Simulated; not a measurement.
Intended: BiI2 (SMILES [I][Bi][I]), doublet, at a GFN2-xTB geometry (such geometries of metal compounds can be far from the true shape) (the spin is typed, not shown lowest) (core potentials on Bi, I), B3LYP/def2-SVP.

The input:
Input:
```yaml
crystal:
  periodic: [false, false, false]
  atoms:
    - {symbol: Bi, position_ang: [0.89619474, 0.44438201, 0.28746279]}
    - {symbol: I, position_ang: [-1.04089611, 1.21333620, -1.58129724]}
    - {symbol: I, position_ang: [-0.36257867, -1.90925520, 1.13111966]}
basis:
  gaussian:
  orbitals: def2-SVP
hamiltonian:
  xc: b3lyp
magnetization: {spin_polarized: true, initial_magnetization: 1}
```

It wrote (shortened):

```
Error: YAML parse error: error: line 8 column 11: `gaussian:` is empty; name the basis at `orbitals`, or remove the key
  --> <input>:8:11
   |
 6 |     - {symbol: I, position_ang: [-0.36257867, -1.90925520, 1.13111966]}
 7 | basis:
 8 |   gaussian:
   |           ^ `gaussian:` is empty; name the basis at `orbitals`, or remove the key
 9 |   orbitals: def2-SVP
10 | hamiltonian:
   |
```

Question: What went wrong, and how is it mended?

Answer: The block under gaussian lost its indent. The program stops before any SCF cycle: `Error: YAML parse error: error: line 8 column 11: 'gaussian:' is empty; name the basis at 'orbitals', or remove the key`. Mend: indent orbitals under gaussian.
Input:
```diff
   gaussian:
-  orbitals: def2-SVP
+    orbitals: def2-SVP
 hamiltonian:
```
The mended run converges to -810.37944 Eh.
